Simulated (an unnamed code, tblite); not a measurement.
Spin states of trans-PtMe(PMe3)2Cl (C7H21ClP2Pt), formally d⁸, each relaxed with PBE0-D4/def2-SVP in the unnamed code. Electronic energies in the gas phase.

In the def2 sets Pt takes a core potential; there is no spin–orbit coupling. The xTB rows come from tblite. Correlated methods freeze 22 core orbitals; core or outer-core shells of Pt are correlated, in sets that lack core-valence functions. The name describes the singlet; other states may take another shape.

Singlet geometry:

```xyz
32

Pt    0.0055   -0.0165   -0.0194
C     0.7654   -0.1373   -1.9205
H     1.6322   -0.8093   -2.0134
H     1.0914    0.8613   -2.2666
H     0.0023   -0.5002   -2.6320
P    -1.7516    1.3054   -0.6962
C    -1.9317    1.7424   -2.4611
C    -3.3624    0.5768   -0.2505
C    -1.7444    2.9127    0.1652
H    -2.8004    2.4009   -2.6140
H    -2.0613    0.8266   -3.0555
H    -1.0215    2.2505   -2.8103
H    -3.5071   -0.3589   -0.8097
H    -3.3182    0.3412    0.8233
H    -4.1917    1.2693   -0.4626
H    -1.6871    2.6948    1.2421
H    -0.8490    3.4798   -0.1271
H    -2.6478    3.4991   -0.0637
Cl   -0.9345    0.1780    2.2425
P     1.6476   -1.3011    0.9547
C     0.9455   -2.7423    1.8244
C     2.9935   -2.0112   -0.0581
C     2.5220   -0.3829    2.2658
H     1.7154   -3.2845    2.3950
H     0.4796   -3.4184    1.0932
H     0.1637   -2.3581    2.4964
H     2.5698   -2.6741   -0.8263
H     3.5430   -1.2039   -0.5637
H     3.6897   -2.5854    0.5722
H     3.0726    0.4570    1.8181
H     1.7511    0.0204    2.9392
H     3.2185   -1.0321    2.8187
```

Triplet geometry:

```xyz
32

Pt   -0.005    0.000    0.191
C    -1.386   -1.686    0.031
H    -0.955   -2.586    0.498
H    -1.551   -1.864   -1.042
H    -2.340   -1.451    0.527
P    -1.614    1.673    0.102
C    -2.551    2.067    1.622
C    -0.978    3.283   -0.480
C    -2.907    1.277   -1.124
H    -3.322    2.831    1.435
H    -1.858    2.430    2.394
H    -3.033    1.151    1.995
H    -0.276    3.689    0.262
H    -0.427    3.088   -1.412
H    -1.790    4.004   -0.661
H    -2.395    1.083   -2.079
H    -3.431    0.360   -0.821
H    -3.629    2.100   -1.237
Cl    0.389    0.388   -2.240
P     1.955   -1.245    0.219
C     3.432   -0.312   -0.312
C     2.456   -2.054    1.781
C     1.883   -2.615   -0.985
H     4.309   -0.967   -0.437
H     3.654    0.474    0.423
H     3.177    0.167   -1.269
H     2.637   -1.287    2.548
H     1.638   -2.701    2.129
H     3.366   -2.660    1.649
H     1.078   -3.308   -0.704
H     1.632   -2.171   -1.960
H     2.839   -3.157   -1.044
```

Only these spin states were relaxed.

Second-order perturbation terms are unreliable where d shells bring near-degenerate states, and here MP2/def2-SVP lies more than 0.4 eV from the median of the functionals without such a term.

Problem. Estimate which spin state lies lowest at each of these levels, and by how much: GFN1-xTB; GFN2-xTB; HF/def2-SVP; PBE-D4/def2-SVP; PBE0-D4/def2-SVP; MP2/def2-SVP.

Solution. 
| level | triplet − singlet (kJ/mol) | lowest of these |
| --- | --- | --- |
| GFN1-xTB | 269.2 | singlet |
| GFN2-xTB | 210.0 | singlet |
| HF/def2-SVP | 195.3 | singlet |
| PBE-D4/def2-SVP | 230.1 | singlet |
| PBE0-D4/def2-SVP | 236.4 | singlet |
| MP2/def2-SVP | 286.5 | singlet |

The xTB methods have no spin-polarisation term.

| state | donor atoms | mean metal–ligand distance (Å) | range (Å) | Mulliken spin on the metal (PBE0) |
| --- | --- | --- | --- | --- |
| singlet | 4 | 2.277 | 2.05–2.46 | 0 |
| triplet | 4 | 2.331 | 2.19–2.49 | 1.03 |

⟨S²⟩ at PBE0-D4/def2-TZVP: singlet 0.00 (pure 0.00).

Wall time of the runs with 32 atoms in the input: PBE-D4/def2-SVP single point in the unnamed code (2 runs), 4.3 to 8.5 s each on 6 threads; PBE0-D4/def2-SVP single point in the unnamed code (2 runs), 8.5 to 14 s each on 6 threads; MP2/def2-SVP single point in the unnamed code (2 runs), 10 to 28 s each on 6 threads; PBE0-D4/def2-SVP relaxation in the unnamed code (2 runs), 61 s to 13 min each on 6 threads. They ran on Intel Xeon at 2.7 GHz. Each time covers all that its run computed. The hosts were shared, and the unnamed code was a development build.
